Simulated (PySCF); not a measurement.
C$_{2}$H$_{6}$Zn (SMILES C[CH2][ZnH]), singlet, geometry from GFN2-xTB (such geometries of metal compounds can be far from the true shape).

Input for PySCF:
```python
from pyscf import gto, scf, dft, solvent

mol = gto.M(
    atom='''
Zn   -0.06906639    0.13249328    0.83144638
H    -0.60218622    1.13699217    1.88782594
C     0.37825721   -0.77868948   -0.91755827
C    -0.06205677    0.17406871   -2.03654585
H    -0.13963680   -1.72755749   -1.06116271
H     1.43596561   -0.99939672   -1.06035178
H     0.48340226    1.11765015   -1.99403095
H    -1.12846814    0.39670807   -1.97535365
H     0.12571242   -0.27146999   -3.01569374
''',
    basis='6-31g*',
    verbose=3,
)

mf = dft.RKS(mol)
mf.xc = 'm062x'
mf = mf.PCM()
mf.with_solvent.method = 'IEF-PCM'
mf.with_solvent.eps = 1.8819
mf.kernel()
```

Question: What does this run give for the nuclear repulsion energy, Mulliken (on the basis functions themselves) charges in atom order?

Answer: 
| Property | Value |
|---|---|
| nuclear repulsion energy | 156.0654 Eh |
| Mulliken (on the basis functions themselves) charges in atom order | Zn1 0.47, H2 -0.16, C3 -0.61, C4 -0.48, H5 0.16, H6 0.16, H7 0.16, H8 0.16, H9 0.16 |
